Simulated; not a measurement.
Total energies of `BrB1C=C1`.

| atom | x (Å) | y (Å) | z (Å) |
| --- | --- | --- | --- |
| Br1 | -0.411 | 0.372 | -2.615 |
| B2 | -0.121 | 0.110 | -0.772 |
| C3 | -0.488 | 0.271 | 0.634 |
| C4 | 0.644 | -0.412 | 0.359 |
| H5 | -1.057 | 0.580 | 1.500 |
| H6 | 1.434 | -0.920 | 0.895 |

The species carries charge 0 and has multiplicity 1. Correlated methods include outer-core shells of Br, which these sets cover unevenly. Scalar relativity is left out up to krypton. All single points use the PBE0-D4/def2-TZVP geometry. Basis def2-TZVPP, the Gaussian-basis code of the program.

RPA on PBE orbitals: Hartree–Fock energy of these orbitals -2673.98137 Eh, correlation -1.04593 Eh (frozen core).

```csv
functional,energy without D4 (Eh),D4 term (kJ/mol)
PBE0,-2676.00372,-9.9
HSE06 (plane-wave form),-2676.00187,-9.3
```

Question: Give the same for LDA (SPW92), PBE, revPBE, BLYP, r2SCAN, B97M-V, B3LYP, r2SCANh, r2SCAN0, BHLYP, CAM-B3LYP, LC-ωPBE, ωB97X-V, ωB97M-V, B2PLYP, PBE-QIDH. (An estimate is asked.)

Answer: The calculation gave: 
| functional | energy without D4 (Eh) | D4 term (kJ/mol) |
| --- | --- | --- |
| LDA (SPW92) | -2671.87183 | – |
| PBE | -2675.90022 | -11.8 |
| revPBE | -2676.18293 | -35.5 |
| BLYP | -2676.41119 | -26.2 |
| r2SCAN | -2676.35209 | -2.7 |
| B97M-V | -2675.98892 | – |
| B3LYP | -2676.46441 | -19.3 |
| r2SCANh | -2676.34792 | -2.9 |
| r2SCAN0 | -2676.34252 | -3.2 |
| BHLYP | -2676.36398 | -15.2 |
| CAM-B3LYP | -2676.49328 | -10.1 |
| LC-ωPBE | -2675.99330 | – |
| ωB97X-V | -2676.16751 | – |
| ωB97M-V | -2676.24762 | – |
| B2PLYP | -2675.95345 | – |
| PBE-QIDH | -2675.67542 | – |

B3LYP takes the VWN-RPA correlation (the form of Gaussian; ORCA's B3LYP/G). HSE06 is the plane-wave form, built on full-range PBE exchange. The double hybrids freeze the cores in their second-order part.

LC-ωPBE has ω = 0.4 bohr⁻¹.

Wall times of runs on this molecule (6 atoms): LC-wPBE/def2-TZVPP single point, 2.4 s; PBE0-D4/def2-TZVPP single point, 2.6 s; wB97X-V/def2-TZVPP single point, 7.5 s; wB97M-V/def2-TZVPP single point, 10 s; PBE0-D4/def2-TZVP relaxation, 16 s; PBE0-D4/def2-TZVP vibrational analysis, 82 s. They ran on 2 threads of Arm Neoverse V1. The hosts were shared, so the times are rough. The program was a development build.
